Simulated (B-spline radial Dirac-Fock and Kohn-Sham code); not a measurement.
X-ray scattering factor of Lu³⁺

System: Lu³⁺, [Xe] 4f13 6s1 (an excited configuration).

Method: configuration-average Dirac-Fock orbitals. Computed with a B-spline atomic structure program. f₀ is the Fourier transform of the spherical electron density, S the Waller-Hartree incoherent function, and s = sin θ/λ.

```csv
s (Å⁻¹),f₀,S
0,68.000,0.000
0.05,67.312,0.825
0.1,65.429,2.784
0.15,62.752,5.108
0.2,59.658,7.483
0.25,56.393,9.808
0.3,53.105,12.026
0.35,49.897,14.138
0.4,46.842,16.153
0.45,43.987,18.064
0.5,41.348,19.852
0.6,36.687,23.052
0.7,32.728,25.865
0.8,29.338,28.424
0.9,26.439,30.791
1,23.986,32.991
1.1,21.938,35.049
1.2,20.249,36.986
1.4,17.721,40.534
1.6,15.941,43.627
1.8,14.534,46.237
2,13.277,48.400
2.5,10.376,52.392
3,8.012,55.199
3.5,6.422,57.345
4,5.465,59.047
5,4.432,61.547
6,3.661,63.248
```

f₀ starts at the number of electrons, 68, and has fallen to half at s ≈ 0.67 Å⁻¹. The sum of ⟨r²⟩ over the electrons is 38.25 bohr².
